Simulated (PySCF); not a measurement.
Work out the structure from these simulated measurements.

Elements present: C, H, N, O and Si. Monoisotopic mass: 115.0453 u.

- UV, strongest line: among the 10 lowest singlet transitions: S10 at 8.11 eV (153 nm, f = 0.170) [TDDFT CAM-B3LYP/def2-SVPD]
- Rotational structure: rotational constants A, B, C: 5.134, 1.367, 1.208 GHz [PBE0-D3(BJ)/def2-SVP]
- Polarisability: 81.0 au [CAM-B3LYP/def2-SVPD]
- 13C NMR: chemical shifts (computed TMS as zero) by class: 200.5 (1 C), 71.1 (1 C), 29.5 (1 C), 9.2 (1 C) ppm [GIAO CAM-B3LYP/pcSseg-1]
- NMR, other nuclei: isotropic shieldings of nuclei other than C and H, by class: -196 (1 N), 286 (1 O), 332 (1 Si) ppm [GIAO CAM-B3LYP/pcSseg-1]
- 1H NMR: chemical shifts (computed TMS as zero) by class: 12.79 (1 H), 8.95 (1 H), 4.41 (1 H), 4.17 (1 H), 3.69 (1 H), 1.87 (1 H), 1.60 (1 H), 0.85 (1 H), 0.74 (1 H) ppm [GIAO CAM-B3LYP/pcSseg-1]
- Dipole: 3.27 D [CAM-B3LYP/def2-SVPD]
- Triplet: lowest triplet excitation (Tamm–Dancoff): 3.41 eV [TDA CAM-B3LYP/def2-SVPD]
- UV, first state: lowest singlet excitation: 4.25 eV (292 nm, f = 0.000) [TDDFT CAM-B3LYP/def2-SVPD]

Gas-phase values; electronic properties from PySCF, density fitting. Levels stand in brackets. Geometry: PBE0-D3(BJ)/def2-SVP, one conformer, isolated molecule. NMR classes are plain means over equivalent atoms (diastereotopic ones count apart unless rotation or inversion swaps them), as if these changed places fast.

**Question.** Which formula fits the mass and the elements?

**Answer.** C4H9NOSi (calculated 115.0453). No other formula that holds each of these elements comes within 0.0003 u with a fitting electron parity and a possible valence count.

**Question.** Propose a structure and show how it fits.

**Answer.** Numbering: `[H]/[N:1]=[CH:2]\[Si@@H:3]1[CH2:4][CH2:5][CH2:6][O:7]1`. Its formula, C4H9NOSi, gives 2 degrees of unsaturation: 1 ring and 1 π bond in the structure found. 4 carbons fall into 4 classes; from least to most shielded: C=N carbon [C2] (200.5 ppm), ring sp3 carbon bound to oxygen [C6] (71.1 ppm), ring CH2 carbon [C5] (29.5 ppm), ring sp3 carbon bound to silicon [C4] (9.2 ppm). Hydrogen classes from least to most shielded: 1 H on a C=N nitrogen, N1 (12.79 ppm), 1 H on a C=N carbon, C2 (8.95 ppm), 1 H on an oxygen-bound silicon, Si3 (4.41 ppm), 1 H on an sp3 carbon bound to oxygen, C6 (4.17 ppm), 1 H on an sp3 carbon bound to oxygen, C6 (3.69 ppm), 1 H on a ring CH2 carbon, C5 (1.87 ppm), 1 H on a ring CH2 carbon, C5 (1.60 ppm), 1 H on an sp3 carbon bound to silicon, C4 (0.85 ppm), 1 H on an sp3 carbon bound to silicon, C4 (0.74 ppm). The other shieldings belong to: -196 ppm, C=N nitrogen [N1]; 286 ppm, silyl ether oxygen [O7]; 332 ppm, oxygen-bound silicon [Si3]. The optimised geometry has point group C1 and is an asymmetric top. Structure: `C(/[Si@@H]1CCCO1)=N/[H]`. Computed isomers that give other values at the same levels: `O=CN1CCC[SiH2]1` (rotational constant A: 4.045 GHz; this holds for the one conformer computed); `C=N[C@H]1CC[SiH2]O1` (rotational constant A: 3.501 GHz; this holds for the one conformer computed); `C[Si](C)(C)N=C=O` (lowest singlet excitation: 7.40 eV (167 nm, f = 0.000)). The assignments are read from this structure; whether some other isomer fits the data as well wasn't checked. The mirror image fits equally.

Wall-clock times with 16 atoms in the input: CAM-B3LYP/pcSseg-1 NMR shielding, 54 s; PBE0-D3(BJ)/def2-SVP geometry optimisation (3 runs), 46 s to 3 min each; TDDFT CAM-B3LYP/def2-SVPD (2 runs), 2 to 6.6 min each. They ran on one thread of various Arm Neoverse and Intel Xeon processors. Each time covers all that its run computed. The hosts were shared with other jobs.
